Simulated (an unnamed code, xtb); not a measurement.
One start relaxed at several levels (xtb for GFN2-xTB, else the unnamed code in def2-SVP with def2 ECPs; the unnamed code runs restricted): WCl6 (intended: SMILES [Cl][W]([Cl])([Cl])([Cl])([Cl])[Cl]), every atom displaced at random, sigma 0.10 A.

```xyz
7

W     -0.0659     0.0263    -0.0611
Cl    -1.0042     1.4175    -1.5381
Cl     0.5627     1.8980     1.1297
Cl    -0.5605    -1.9088    -1.1130
Cl     0.9189    -1.1898     1.5858
Cl    -1.8984    -0.2814     1.3632
Cl     2.0474     0.0382    -1.3665
```
Charge 0, spin multiplicity 1.

PBE started from a stationary point reached with GFN2-xTB; PBE0 started from a stationary point reached with GFN2-xTB. Bonds are judged by distance (1.2 times the sum of covalent radii, 1.32 for bridging hydrogen, 1.5 where pieces are held stiffly; atoms across a flat four-ring of two O, N, S or halogen bridges, and doubly bridged s-block atoms, are not joined).

```json
[
 {"level": "GFN2-xTB", "first stationary point": "minimum", "lowering from it (kcal/mol)": "0.0", "final structure": "same bonds", "point group": "Oh", "Cl–W bonds (Å)": "2.292", "lowest mode (cm⁻¹)": "81", "rough cost (core-s, shared machine)": "-"},
 {"level": "PBE", "first stationary point": "minimum", "lowering from it (kcal/mol)": "0.0", "final structure": "same bonds", "point group": "Oh", "Cl–W bonds (Å)": "2.322", "lowest mode (cm⁻¹)": "88", "rough cost (core-s, shared machine)": "300 (from a pre-relaxed start)"},
 {"level": "PBE0", "first stationary point": "minimum", "lowering from it (kcal/mol)": "0.0", "final structure": "same bonds", "point group": "Oh", "Cl–W bonds (Å)": "2.299", "lowest mode (cm⁻¹)": "84", "rough cost (core-s, shared machine)": "500 (from a pre-relaxed start)"}
]
```

Spin–orbit coupling is left out, which matters for heavy atoms.
